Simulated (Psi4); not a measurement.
ClSi, charge +1, singlet, at a GFN2-xTB geometry (a state made from the parent by changing its charge). Base run: BLYP/cc-pVDZ in Psi4.

Psi4 was given this input:
```
memory 2 GB

molecule {
1 1
  Si   -0.00000000   -0.00000000   -1.05277662
  Cl    0.00000000    0.00000000    0.86699251
}

set basis cc-pvdz

energy('blyp')
print_variables()
```

The base run was repeated with changes; each row names its change, and settings that it needs were set with it.

```tsv
change	ΔE vs base (eV)	point group used	SCF cycles
base	0.00	c2v	7
molecule keys = no_reorient	0.00	c2v	7
symmetry = cs	0.00	cs	7
molecule keys = symmetry c1	0.00	c1	7
molecule keys = symmetry c1, no_reorient, no_com	0.00	c1	7
jitter_ang = 0.002	0.01	c2v	7
symmetry = c2	0.00	c2	7
```
